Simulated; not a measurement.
Computed with PBE-D3(BJ)/def2-SVP.

Input:
```yaml
crystal:
  periodic: [false, false, false]
  atoms:
    - { symbol: Mg, position_ang: [0.000007, -0.000008, -0.001153] }
    - { symbol: N, position_ang: [2.018746, -0.000435, -0.000197] }
    - { symbol: N, position_ang: [2.404745, 2.403719, 0.000375] }
    - { symbol: C, position_ang: [2.809996, 1.130106, 0.000532] }
    - { symbol: C, position_ang: [2.809524, -1.131308, 0.000363] }
    - { symbol: C, position_ang: [4.216509, 0.710278, 0.00167] }
    - { symbol: C, position_ang: [4.216215, -0.712067, 0.001559] }
    - { symbol: C, position_ang: [5.418093, 1.432621, 0.002886] }
    - { symbol: C, position_ang: [5.417506, -1.4349, 0.002665] }
    - { symbol: C, position_ang: [6.618667, 0.705871, 0.004019] }
    - { symbol: C, position_ang: [6.618376, -0.70864, 0.00389] }
    - { symbol: H, position_ang: [5.40431, 2.532354, 0.002927] }
    - { symbol: H, position_ang: [5.403282, -2.534628, 0.002528] }
    - { symbol: H, position_ang: [7.579545, 1.242665, 0.004865] }
    - { symbol: H, position_ang: [7.579034, -1.245826, 0.004642] }
    - { symbol: N, position_ang: [0.000433, 2.018734, -0.000557] }
    - { symbol: N, position_ang: [-2.40372, 2.404733, -0.001011] }
    - { symbol: C, position_ang: [-1.130107, 2.809984, -0.000818] }
    - { symbol: C, position_ang: [1.131305, 2.809511, -0.000198] }
    - { symbol: C, position_ang: [-0.710278, 4.216499, -0.000698] }
    - { symbol: C, position_ang: [0.712066, 4.216203, -0.00033] }
    - { symbol: C, position_ang: [-1.432619, 5.418084, -0.000881] }
    - { symbol: C, position_ang: [1.434901, 5.417493, -0.000157] }
    - { symbol: C, position_ang: [-0.705868, 6.618657, -0.000702] }
    - { symbol: C, position_ang: [0.708644, 6.618365, -0.000355] }
    - { symbol: H, position_ang: [-2.532353, 5.404304, -0.001204] }
    - { symbol: H, position_ang: [2.534629, 5.403266, 0.000079] }
    - { symbol: H, position_ang: [-1.242661, 7.579536, -0.000981] }
    - { symbol: H, position_ang: [1.245831, 7.579022, -0.000373] }
    - { symbol: N, position_ang: [-2.018735, 0.000418, -0.001504] }
    - { symbol: N, position_ang: [-2.404734, -2.403732, -0.001696] }
    - { symbol: C, position_ang: [-2.80999, -1.130121, -0.001614] }
    - { symbol: C, position_ang: [-2.809508, 1.131291, -0.001205] }
    - { symbol: C, position_ang: [-4.216505, -0.710286, -0.00138] }
    - { symbol: C, position_ang: [-4.216199, 0.712059, -0.001088] }
    - { symbol: C, position_ang: [-5.418101, -1.43261, -0.001281] }
    - { symbol: C, position_ang: [-5.417478, 1.434911, -0.000654] }
    - { symbol: C, position_ang: [-6.618665, -0.705842, -0.000869] }
    - { symbol: C, position_ang: [-6.618359, 0.708669, -0.00052] }
    - { symbol: H, position_ang: [-5.404343, -2.532344, -0.00153] }
    - { symbol: H, position_ang: [-5.403231, 2.534639, -0.00042] }
    - { symbol: H, position_ang: [-7.579551, -1.242623, -0.000834] }
    - { symbol: H, position_ang: [-7.57901, 1.245869, -0.000221] }
    - { symbol: N, position_ang: [-0.000418, -2.018748, -0.001158] }
    - { symbol: N, position_ang: [2.403734, -2.404749, 0.000082] }
    - { symbol: C, position_ang: [1.130121, -2.810002, -0.000601] }
    - { symbol: C, position_ang: [-1.131292, -2.809521, -0.001452] }
    - { symbol: C, position_ang: [0.710285, -4.216516, -0.000611] }
    - { symbol: C, position_ang: [-0.712059, -4.216213, -0.001166] }
    - { symbol: C, position_ang: [1.432613, -5.41811, -0.000027] }
    - { symbol: C, position_ang: [-1.434907, -5.417494, -0.001153] }
    - { symbol: C, position_ang: [0.705849, -6.618677, -0.000017] }
    - { symbol: C, position_ang: [-0.708662, -6.618373, -0.000584] }
    - { symbol: H, position_ang: [2.532347, -5.404347, 0.000384] }
    - { symbol: H, position_ang: [-2.534635, -5.403254, -0.001605] }
    - { symbol: H, position_ang: [1.242632, -7.579561, 0.000315] }
    - { symbol: H, position_ang: [-1.245859, -7.579026, -0.000677] }
basis:
  gaussian: { orbitals: def2-svp }
hamiltonian:
  xc: pbe
  dispersion: d3bj
output:
  orbitals: { seedname: orb }
  forces: true
scf:
  lower_state_search: light
magnetization:
  spin_polarized: false
```

Output:

```
Functional definition: PBE
7539 factors; their error is unknown
mean field evaluation 1: about -50677.3466 eV, gradient 1.3e2 eV
mean field evaluation 2: about -50641.6792 eV, gradient 1.8e2 eV
mean field evaluation 4: about -50721.9536 eV, gradient 2.1e1 eV
mean field evaluation 8: about -50723.3371 eV, gradient 2.3e-1 eV
mean field evaluation 16: about -50722.7824 eV, gradient 5.2e-2 eV
mean field -50722.78239356 eV, -1864.0278718267 hartree, gradient 3.5e-5 eV, S^2 0.000000; 0 other end points of the search recorded, 0 dependent functions left out
reference -50722.78248253 eV, -1864.0278750963 hartree; 138, 138 occupied and 520, 520 virtual orbitals, 7539 factors
Total energy: -50725.34826418 eV, -1864.1221658328 hartree
Atom 0 at     0.000007    -0.000008    -0.001153 Å, force    -0.000018     0.000008     0.000181 eV/Å
Atom 1 at     2.018746    -0.000435    -0.000197 Å, force     0.002524    -0.000005    -0.000160 eV/Å
Atom 2 at     2.404745     2.403719     0.000375 Å, force     0.000759     0.000778    -0.000060 eV/Å
Atom 3 at     2.809996     1.130106     0.000532 Å, force    -0.002233    -0.002005     0.000061 eV/Å
Atom 4 at     2.809524    -1.131308     0.000363 Å, force    -0.002222     0.002020     0.000123 eV/Å
Atom 5 at     4.216509     0.710278     0.001670 Å, force     0.000899     0.000531     0.000072 eV/Å
Atom 6 at     4.216215    -0.712067     0.001559 Å, force     0.000874    -0.000534     0.000205 eV/Å
Atom 7 at     5.418093     1.432621     0.002886 Å, force    -0.001170     0.000054     0.000016 eV/Å
Atom 8 at     5.417506    -1.434900     0.002665 Å, force    -0.001225    -0.000083    -0.000161 eV/Å
Atom 9 at     6.618667     0.705871     0.004019 Å, force     0.000223    -0.000226    -0.000622 eV/Å
Atom 10 at     6.618376    -0.708640     0.003890 Å, force     0.000245     0.000260    -0.000368 eV/Å
Atom 11 at     5.404310     2.532354     0.002927 Å, force     0.000559    -0.000152     0.000072 eV/Å
Atom 12 at     5.403282    -2.534628     0.002528 Å, force     0.000534     0.000173     0.000079 eV/Å
Atom 13 at     7.579545     1.242665     0.004865 Å, force    -0.000012     0.000018     0.000272 eV/Å
Atom 14 at     7.579034    -1.245826     0.004642 Å, force     0.000009    -0.000042     0.000281 eV/Å
Atom 15 at     0.000433     2.018734    -0.000557 Å, force    -0.000010     0.002465    -0.000261 eV/Å
Atom 16 at    -2.403720     2.404733    -0.001011 Å, force    -0.000712     0.000753    -0.000075 eV/Å
Atom 17 at    -1.130107     2.809984    -0.000818 Å, force     0.001973    -0.002173     0.000180 eV/Å
Atom 18 at     1.131305     2.809511    -0.000198 Å, force    -0.001980    -0.002209     0.000225 eV/Å
Atom 19 at    -0.710278     4.216499    -0.000698 Å, force    -0.000556     0.000828     0.000050 eV/Å
Atom 20 at     0.712066     4.216203    -0.000330 Å, force     0.000550     0.000868     0.000082 eV/Å
Atom 21 at    -1.432619     5.418084    -0.000881 Å, force    -0.000118    -0.001167    -0.000003 eV/Å
Atom 22 at     1.434901     5.417493    -0.000157 Å, force     0.000106    -0.001222     0.000019 eV/Å
Atom 23 at    -0.705868     6.618657    -0.000702 Å, force     0.000276     0.000262    -0.000427 eV/Å
Atom 24 at     0.708644     6.618365    -0.000355 Å, force    -0.000318     0.000223    -0.000351 eV/Å
Atom 25 at    -2.532353     5.404304    -0.001204 Å, force     0.000186     0.000554     0.000057 eV/Å
Atom 26 at     2.534629     5.403266     0.000079 Å, force    -0.000174     0.000536     0.000054 eV/Å
Atom 27 at    -1.242661     7.579536    -0.000981 Å, force    -0.000016    -0.000014     0.000258 eV/Å
Atom 28 at     1.245831     7.579022    -0.000373 Å, force     0.000051     0.000027     0.000263 eV/Å
Atom 29 at    -2.018735     0.000418    -0.001504 Å, force    -0.002486    -0.000024    -0.000129 eV/Å
Atom 30 at    -2.404734    -2.403732    -0.001696 Å, force    -0.000794    -0.000746    -0.000018 eV/Å
Atom 31 at    -2.809990    -1.130121    -0.001614 Å, force     0.002233     0.002004     0.000241 eV/Å
Atom 32 at    -2.809508     1.131291    -0.001205 Å, force     0.002206    -0.001945    -0.000035 eV/Å
Atom 33 at    -4.216505    -0.710286    -0.001380 Å, force    -0.000837    -0.000516     0.000028 eV/Å
Atom 34 at    -4.216199     0.712059    -0.001088 Å, force    -0.000888     0.000534    -0.000011 eV/Å
Atom 35 at    -5.418101    -1.432610    -0.001281 Å, force     0.001155    -0.000107    -0.000101 eV/Å
Atom 36 at    -5.417478     1.434911    -0.000654 Å, force     0.001213     0.000079     0.000019 eV/Å
Atom 37 at    -6.618665    -0.705842    -0.000869 Å, force    -0.000268     0.000227    -0.000001 eV/Å
Atom 38 at    -6.618359     0.708669    -0.000520 Å, force    -0.000233    -0.000256    -0.000414 eV/Å
Atom 39 at    -5.404343    -2.532344    -0.001530 Å, force    -0.000534     0.000176     0.000031 eV/Å
Atom 40 at    -5.403231     2.534639    -0.000420 Å, force    -0.000551    -0.000185     0.000032 eV/Å
Atom 41 at    -7.579551    -1.242623    -0.000834 Å, force     0.000025    -0.000023     0.000111 eV/Å
Atom 42 at    -7.579010     1.245869    -0.000221 Å, force     0.000000     0.000020     0.000097 eV/Å
Atom 43 at    -0.000418    -2.018748    -0.001158 Å, force     0.000011    -0.002487    -0.000023 eV/Å
Atom 44 at     2.403734    -2.404749     0.000082 Å, force     0.000729    -0.000796    -0.000029 eV/Å
Atom 45 at     1.130121    -2.810002    -0.000601 Å, force    -0.001995     0.002219     0.000100 eV/Å
Atom 46 at    -1.131292    -2.809521    -0.001452 Å, force     0.001944     0.002205     0.000075 eV/Å
Atom 47 at     0.710285    -4.216516    -0.000611 Å, force     0.000585    -0.000885     0.000140 eV/Å
Atom 48 at    -0.712059    -4.216213    -0.001166 Å, force    -0.000555    -0.000830     0.000238 eV/Å
Atom 49 at     1.432613    -5.418110    -0.000027 Å, force     0.000093     0.001144    -0.000092 eV/Å
Atom 50 at    -1.434907    -5.417494    -0.001153 Å, force    -0.000101     0.001184    -0.000131 eV/Å
Atom 51 at     0.705849    -6.618677    -0.000017 Å, force    -0.000235    -0.000207    -0.000463 eV/Å
Atom 52 at    -0.708662    -6.618373    -0.000584 Å, force     0.000265    -0.000258    -0.000325 eV/Å
Atom 53 at     2.532347    -5.404347     0.000384 Å, force    -0.000179    -0.000536     0.000071 eV/Å
Atom 54 at    -2.534635    -5.403254    -0.001605 Å, force     0.000184    -0.000535     0.000071 eV/Å
Atom 55 at     1.242632    -7.579561     0.000315 Å, force     0.000033     0.000005     0.000234 eV/Å
Atom 56 at    -1.245859    -7.579026    -0.000677 Å, force    -0.000024     0.000011     0.000223 eV/Å
Dipole moment:    -0.000005     0.000010     0.000064 e Å
```

Cost: very roughly 29 core-minutes.
